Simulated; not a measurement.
Reactions of C2H5ClF2Si, SMILES `CC(F)[SiH](F)Cl`.

Program: an electronic-structure code. Geometries: PBE0-D4/def2-TZVP. ΔE: electronic, gas phase. CCSD(T)/CBS adds triple-zeta CCSD(T) − MP2 to the extrapolated MP2 energy (def2 sets, frozen cores). This one scheme is used for every species. Each species was taken in one conformer, which may not be the lowest.

Task: Order these by ΔE at CCSD(T)/CBS, lowest first. (Best estimate.)
A. `C[C@H](F)[Si@H](F)Cl` → `C[SiH](F)Cl` + `[CH]F`
B. `C[C@H](F)[Si@H](F)Cl` + HCl → `CC(F)Cl` + `F[SiH2]Cl`
C. `C[C@H](F)[Si@H](F)Cl` → `F[C@@H]([SiH3])[C@@H](F)Cl`
D. `C[C@H](F)[Si@H](F)Cl` → `CC(F)F` + `[SiH]Cl`
E. `C[C@H](F)[Si@H](F)Cl` + `C[SiH](S)Cl` → `C[Si@@H](Cl)S[Si@@H](F)Cl` + `CCF`
F. `C[C@H](F)[Si@H](F)Cl` → `F[Si]Cl` + `CCF`
G. `C[C@H](F)[Si@H](F)Cl` + CH₃NH₂ → `CNC(C)F` + `F[SiH2]Cl`
H. `C[C@H](F)[Si@H](F)Cl` + H₂ → `CC(F)[SiH2]F` + HCl

Result: E (-90.0 kJ/mol), G (-5.0 kJ/mol), B (+30.4 kJ/mol), H (+89.6 kJ/mol), F (+127.6 kJ/mol), A (+340.3 kJ/mol), D (+356.6 kJ/mol), C (+389.4 kJ/mol).

Largest T1 diagnostic: 0.018, for `[CH]F`.

Wall-clock times of runs on species here: PBE0-D4/def2-TZVP vibrational analysis (12 runs), 0.15 s to 2.1 min each. They ran on 2 threads of AMD EPYC 7R13 (where recorded). Some shared hosts; development build.
